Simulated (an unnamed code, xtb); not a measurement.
One start relaxed at several levels (xtb for GFN2-xTB, else the unnamed code in def2-TZVP; the unnamed code runs restricted): Mg2F4, start arrangement: two intended bridges, folded.

```xyz
6

Mg    -0.1785    -1.1143    -0.9064
Mg     0.6930     0.7330     1.0380
F     -0.7903    -2.4113    -2.2716
F      1.3049     2.0300     2.4032
F      0.1724     0.9921    -1.0198
F     -1.2015    -0.2295     0.7565
```
Charge 0, spin multiplicity 1.

Bonds are judged by distance (1.2 times the sum of covalent radii, 1.32 for bridging hydrogen, 1.5 where pieces are held stiffly; atoms across a flat four-ring of two O, N, S or halogen bridges, and doubly bridged s-block atoms, are not joined).

```json
[
 {"level": "GFN2-xTB", "first stationary point": "minimum", "lowering from it (kcal/mol)": "0.0", "final structure": "network as at the start; three-dimensional, 6 bonds (2 F with 1 neighbour, 2 F with 2 neighbours, 2 Mg with 3 neighbours)", "point group": "C2v", "F–Mg bonds (Å)": "1.711 to 1.868", "lowest mode (cm⁻¹)": "34", "rough cost (core-s, shared machine)": "-"},
 {"level": "B3LYP (VWN5)-D3(BJ)", "first stationary point": "minimum", "lowering from it (kcal/mol)": "0.0", "final structure": "?", "point group": "?", "F–Mg bonds (Å)": "?", "lowest mode (cm⁻¹)": "54", "rough cost (core-s, shared machine)": "100"}
]
```

### Question
Estimate the withheld B3LYP (VWN5)-D3(BJ) entries.

### Answer

- B3LYP (VWN5)-D3(BJ), final structure: network as at the start; planar, 6 bonds (2 F with 1 neighbour, 2 F with 2 neighbours, 2 Mg with 3 neighbours)
- B3LYP (VWN5)-D3(BJ), point group: D2h
- B3LYP (VWN5)-D3(BJ), F–Mg bonds (Å): 1.753 to 1.903

GFN2-xTB: Another start of this set ends 1.30 kcal/mol lower at this level (three-dimensional, 6 bonds (2 F with 1 neighbour, 2 F with 2 neighbours, 2 Mg with 3 neighbours); that end against this one: another conformation or arrangement; C2h).
